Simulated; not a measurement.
One change: `[SiH3][SiH2][CH2][InH2]` becomes `CS[SiH]([SiH3])[CH2][InH2]`.

PBE0-D4/def2-TZVP geometries, multiplicity 1. Each molecule was computed in one conformer, which needn't be the lowest. `CS[SiH]([SiH3])[CH2][InH2]` holds a close contact that its SMILES doesn't draw: In···S 2.82 Å.

Elements past krypton have def2 core potentials.

```
                             property  `[SiH3][SiH2][CH2][InH2]`
 HOMO–LUMO gap (PBE0/def2-TZVPP) / eV                       6.06
  HOMO energy (B3LYP/def2-TZVPP) / eV                      -7.19
    LUMO energy (PBE/def2-TZVPP) / eV                      -2.07
  HOMO–LUMO gap (PBE/def2-TZVPP) / eV                       4.23
   HOMO energy (PBE0/def2-TZVPP) / eV                      -7.38
LUMO energy (ωB97M-V/def2-TZVPP) / eV                       0.17
```

Q: What does the change do to each property? (An estimate is asked.)

A: the program gave:
| property | `CS[SiH]([SiH3])[CH2][InH2]` | shift |
| --- | --- | --- |
| HOMO–LUMO gap (PBE0/def2-TZVPP) / eV | 6.13 | 0.07 |
| HOMO energy (B3LYP/def2-TZVPP) / eV | -6.74 | 0.45 |
| LUMO energy (PBE/def2-TZVPP) / eV | -1.56 | 0.51 |
| HOMO–LUMO gap (PBE/def2-TZVPP) / eV | 4.34 | 0.11 |
| HOMO energy (PBE0/def2-TZVPP) / eV | -6.94 | 0.44 |
| LUMO energy (ωB97M-V/def2-TZVPP) / eV | 0.58 | 0.41 |

With PBE0 the HOMO rises by 0.44 eV and the LUMO rises by 0.50 eV, so the gap widens by about 0.06 eV. PBE moves the HOMO by 0.40 eV and ωB97M-V by 0.50 eV.

Positive LUMOs are unbound, so they and the gaps depend on the basis.

B3LYP here is the variant with VWN-RPA as its local correlation; programs differ in this.

Wall-clock times of runs on species here (13 to 17 atoms): PBE0-D4/def2-TZVPP single point (2 runs), 2.8 to 4.9 s each on 2 to 4 threads, plus one NVIDIA H100 GPU for one of the runs; PBE0-D4/def2-TZVP vibrational analysis, 4.2 min on 4 threads. They ran on AMD EPYC 7R13 or Arm Neoverse V1. The hosts and some GPUs were shared with other jobs. The program was a development build.
